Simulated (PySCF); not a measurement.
Computed spin Hamiltonian

C₆H₉O (doublet state).
Structure used (GFN2-xTB), in Å, numbered top down from 1:
```xyz
16
C6H9O angstrom
C      1.9794    0.0124   -0.3567
C      0.6008   -0.4603    0.0887
C     -0.4474   -0.5433   -1.0276
C     -1.7138   -0.0940   -0.4058
C     -1.4937    0.5681    0.8939
C     -0.0045    0.4504    1.1477
O      0.5997    0.9761    2.0433
H      2.6199    0.1474    0.5116
H      2.4384   -0.7139   -1.0235
H      1.9014    0.9654   -0.8762
H      0.7029   -1.4402    0.5708
H     -0.5272   -1.5482   -1.4540
H     -0.1598    0.1181   -1.8597
H     -2.6663   -0.1482   -0.8953
H     -2.0386    0.0963    1.7229
H     -1.7987    1.6230    0.9084
```

The hyperfine couplings belong to this conformer and change with its torsions.

As a line formula: `C1[CH]C[C@H](C1=O)C` [radical].

Computed with PySCF, UKS B3LYP, pcH-1 on C H O, non-relativistic, mean-field spin-orbit, GIAO. One conformer (not necessarily the lowest) at the GFN2-xTB geometry, without solvent, vibrations or thermal averaging. The geometry wasn't refined by DFT: couplings that depend on bond lengths, twists or pyramidal angles can differ widely from those at the functional's own minimum. Stability of the SCF solution: not tested.

```
g1, g2, g3                      : 2.00220, 2.00278, 2.00296
g_iso                           : 2.00265
Form of g                       : rhombic: the two nearest values differ by 23 % of g3 − g1
⟨S²⟩                            : 0.7541 (exact 0.7500)
α and β electrons               : 27, 26
HOMO–LUMO gap, α and β orbitals : 4.65, 5.23 eV
Total energy                    : -309.24895 Eh
```

Hyperfine couplings atom by atom, in MHz; T1 to T3 are the principal values of the dipolar part:

```csv
atom,isotope,a_iso,T1,T2,T3,Mulliken spin population
C1,13C,-1.2,-0.4,-0.1,0.5,0.00
C2,13C,4.2,-1.2,-0.9,2.0,0.01
C3,13C,-33.7,-2.3,0.3,1.9,-0.09
C4,13C,90.9,-80.9,-80.8,161.7,1.02
C5,13C,-36.0,-2.5,0.4,2.1,-0.09
C6,13C,0.0,-1.1,-0.6,1.7,0.00
O7,17O,0.5,-0.8,-0.3,1.1,0.00
H8,1H,-0.2,-0.8,-0.8,1.6,0.00
H9,1H,0.0,-1.0,-0.9,1.9,0.00
H10,1H,0.5,-1.4,-1.2,2.6,0.00
H11,1H,-2.9,-2.7,-2.3,5.0,0.00
H12,1H,84.9,-4.8,-4.3,9.0,0.03
H13,1H,145.6,-5.5,-3.1,8.6,0.06
H14,1H,-62.8,-38.5,-0.3,38.8,-0.04
H15,1H,125.1,-5.1,-4.1,9.2,0.05
H16,1H,123.4,-5.1,-3.3,8.4,0.05
```

The largest Mulliken spin populations are on C4 (+1.02), C5 (-0.09) and C3 (-0.09). C4 is the only atom above +0.15. The angles at C4 add up to 359.7°, so it is planar; its axial dipolar tensor and the negative coupling of its proton fit spin in a p orbital normal to that plane.

Axes: g3 points within 2° of the C4–H14 bond.

Under fast tumbling the dipolar parts average out, and these isotropic splittings remain: 1 × 1H (H13, I = 1/2, 2 lines) with 5.20 mT, 1 × 1H (H15, I = 1/2, 2 lines) with 4.46 mT, 1 × 1H (H16, I = 1/2, 2 lines) with 4.40 mT, 1 × 1H (H12, I = 1/2, 2 lines) with 3.03 mT, 1 × 1H (H14, I = 1/2, 2 lines) with 2.24 mT and 1 × 1H (H11, I = 1/2, 2 lines) with 0.10 mT.

The 13C coupling of C4 (90.9 MHz) shows only in satellite lines or after enrichment, since that isotope makes up about 1.07 % of natural carbon.

β density exceeds α density at some nuclei, such as C5 (-0.0320), C3 (-0.0300) and H14 (-0.0141), spin density in bohr⁻³. In a single determinant that takes different orbitals for the two spins, that is spin polarisation.

Run time: the PySCF run behind this (16 atoms in its input) took 69 s of wall time on one thread of Intel Xeon Platinum 8259CL, with a peak memory of 0.97 GiB. The host was shared, so the time is rough.
